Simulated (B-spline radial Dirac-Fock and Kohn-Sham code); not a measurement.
Method: Dirac-Fock (average of configuration) total-energy differences with a finite nucleus, the Breit interaction including its frequency dependence, and self-energy and vacuum-polarisation corrections. Computed with a radial atomic solver. Electron correlation is not included.

**Question.** An atom or ion in its tabulated ground configuration has these computed binding energies (the last is its least bound level). Which is it?

```tsv
level	binding energy (eV)
L3	15089.3
M5	3060.5
N2	1072.7
N7	314.7
O2	243.1
P1	82.37
P2,3	63.46
```

**Answer.** Fr⁵⁺: Z = 87 with 82 electrons, [Xe] 4f14 5d10 6s2 6p2.

**Question.** Identify the element and charge state from the binding energies below (tabulated ground configuration; the least bound level is included).

```
level  binding energy (eV)
    K              44311.3
   L1               9085.9
   L2               8706.7
   L3               8221.5
   M1               3402.9
   M3               3131.3
 M4,5               2924.7
```

**Answer.** Pr⁴⁰⁺: Z = 59 with 19 electrons, [Ar] 3d1. The hydrogen-like estimate √(E/Ry) = 57.1 for the K level lies 1.9 below Z (screening lowers it, relativity raises it); the outermost level, at 2924.7 eV, fixes the charge.

**Question.** An atom or ion in its tabulated ground configuration has these computed binding energies (the last is its least bound level). Which is it?

```tsv
level	binding energy (eV)
K	169985.9
L3	25599.7
M1	10144.5
M2	9662.0
M3	7661.0
N2	3406.2
O4,5	1179.2
```

**Answer.** Bh³⁵⁺: Z = 107 with 72 electrons, [Xe] 4f14 5d4. The hydrogen-like estimate √(E/Ry) = 111.8 for the K level lies 4.8 above Z (screening lowers it, relativity raises it); the outermost level, at 1179.2 eV, fixes the charge.
